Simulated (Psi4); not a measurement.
C$_{6}$H$_{8}$N (SMILES [NH3+]c1ccccc1), charge +1, singlet, geometry from GFN2-xTB. Base run: M06-2X/STO-3G run with Psi4 1.11.

Here is a job for Psi4.
```
memory 2 GB

molecule {
1 1
  N    -2.30425052   -0.12061527    0.27180916
  C    -0.82757295   -0.04569366    0.10323231
  C    -0.15944776   -1.11856685   -0.45911143
  C     1.21444098   -1.03823908   -0.62400033
  C     1.89631888    0.10159652   -0.22911857
  C     1.21199108    1.16717272    0.33326281
  C    -0.16195101    1.09897995    0.50342548
  H    -2.78447054    0.22750643   -0.57082853
  H    -2.59438140   -1.09552601    0.42848566
  H    -2.59876613    0.45528902    1.07228727
  H    -0.69294717   -2.00563691   -0.76522516
  H     1.74708685   -1.86814079   -1.05938005
  H     2.96511426    0.15894672   -0.35848313
  H     1.74277946    2.05294044    0.64239962
  H    -0.69733690    1.92743044    0.94193878
}

set basis sto-3g

energy('m06-2x')
print_variables()
```

The base run was repeated with changes; each row names its change, and settings that it needs were set with it.

```json
[
 {"change": "base", "ΔE vs base (mEh)": "0.000", "SCF cycles": "8", "grid points": "314208", "basis functions": "43"},
 {"change": "cholesky_tolerance = 1e-6 (with scf_type cd)", "ΔE vs base (mEh)": "1.454", "SCF cycles": "8", "grid points": "314208", "basis functions": "43"},
 {"change": "guess = core", "ΔE vs base (mEh)": "0.000", "SCF cycles": "13", "grid points": "314208", "basis functions": "43"},
 {"change": "dft_basis_tolerance = 1e-8", "ΔE vs base (mEh)": "0.000", "SCF cycles": "8", "grid points": "310038", "basis functions": "43"},
 {"change": "damping_percentage = 50", "ΔE vs base (mEh)": "0.020", "SCF cycles": "55", "grid points": "314208", "basis functions": "43"},
 {"change": "guess = modhuckel", "ΔE vs base (mEh)": "0.000", "SCF cycles": "14", "grid points": "314208", "basis functions": "43"},
 {"change": "puream = false", "ΔE vs base (mEh)": "0.055", "SCF cycles": "8", "grid points": "314208", "basis functions": "43"},
 {"change": "guess = sap", "ΔE vs base (mEh)": "0.000", "SCF cycles": "8", "grid points": "314208", "basis functions": "43"},
 {"change": "guess = gwh", "ΔE vs base (mEh)": "0.000", "SCF cycles": "9", "grid points": "314208", "basis functions": "43"},
 {"change": "scf_type = pk", "ΔE vs base (mEh)": "1.436", "SCF cycles": "8", "grid points": "314208", "basis functions": "43"},
 {"change": "dft_spherical_points = 590", "ΔE vs base (mEh)": "-0.026", "SCF cycles": "8", "grid points": "612993", "basis functions": "43"},
 {"change": "df_basis_scf = def2-universal-jkfit", "ΔE vs base (mEh)": "0.000", "SCF cycles": "8", "grid points": "314208", "basis functions": "43"},
 {"change": "damping_percentage = 20", "ΔE vs base (mEh)": "-0.001", "SCF cycles": "16", "grid points": "314208", "basis functions": "43"}
]
```
